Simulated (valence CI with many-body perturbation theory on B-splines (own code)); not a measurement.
At46+: what the settings do

Calculated by valence CI with perturbative core correlation (CI+MBPT): three valence electrons over a frozen Dirac-Fock core [Kr], a basis of 6 s, 6 p, 5 d, 5 f, 1 g functions for each j, with the one-electron correlation potential Σ1 (screened to all orders), the two-electron term Σ2, the three-electron term Σ3, Breit, model QED; selected single and double excitations, second order for the rest, scaled by the run's own slope (own B-spline code, finite nucleus).

The last digits are not significant, and no measured levels were compared; by estimate large intervals hold to a few tenths of a per cent, small ones and those within an open d or f shell to about a per cent. Only levels of the ground parity were solved; by the run's estimate the other parity begins above the list, which can be wrong where configurations are misplaced.

The reference run has the lowest level (4d3/2^3) J=3/2 and an ionisation energy of 2440.41 eV. Its largest variational space holds 2415 state functions.

Levels are named by their leading jj configuration (3d3/2^4 stands for four electrons in 3d with j = 3/2), which in mixed levels can hold well under half, so a name can repeat and another be missing. Letters in brackets count levels of one name in rising energy.

Changed runs:
A. scale of Σ1 1 → 1.1
B. scale of Σ1 1 → 0; scale of Σ2 1 → 0; three-electron term on → off
C. correlating orbitals by l 3 3 3 3 1 → 6 4 1 0 0; shift of the energy in Σ1 (hartree) 0 → -40.017
D. box radius (bohr) 3.1772 → 0.69 (bad on purpose)

Excitation energies of the reference run in cm⁻¹, and shifts in cm⁻¹:

| Level | Reference | A | B | C | D |
| --- | --- | --- | --- | --- | --- |
| (4d3/2^2 4d5/2) J=5/2 [a] | 279950 | +106 | -1790 | -67562 |  |
| (4d3/2^2 4d5/2) J=3/2 | 301759 | +105 | -1260 | -66050 |  |
| (4d3/2^2 4d5/2) J=7/2 | 320725 | +108 | +721 | -68058 |  |
| (4d3/2^2 4d5/2) J=9/2 | 321180 | +107 | +1462 | -66736 |  |
| (4d3/2^2 4d5/2) J=1/2 | 322850 | +106 | -725 | -66299 |  |
| (4d3/2^2 4d5/2) J=5/2 [b] | 410640 | +109 | +1563 | -68561 |  |
| (4d3/2 4d5/2^2) J=7/2 [a] | 594432 | +211 | -2988 | -133670 |  |
| (4d3/2 4d5/2^2) J=9/2 | 614158 | +213 | -1771 | -134737 |  |
| (4d3/2 4d5/2^2) J=3/2 [a] | 630076 | +212 | -3122 | -133636 |  |
| (4d3/2 4d5/2^2) J=1/2 | 641773 | +212 | -3026 | -133605 |  |
| (4d3/2 4d5/2^2) J=5/2 [a] | 644794 | +210 | -408 | -131695 |  |
| (4d3/2 4d5/2^2) J=11/2 | 651091 | +214 | +931 | -133888 |  |
| Ionisation energy (eV) | 2440.41 | +0.30 | -4.78 | -9.88 | -27.99 |

A blank means that the level has no clear partner in that run.

Time and hardware: 5 timed runs behind this took 24 to 37 s of wall time each (median 36 s), on one thread of Arm Neoverse V1. The hosts were shared with other jobs, which can slow a run.
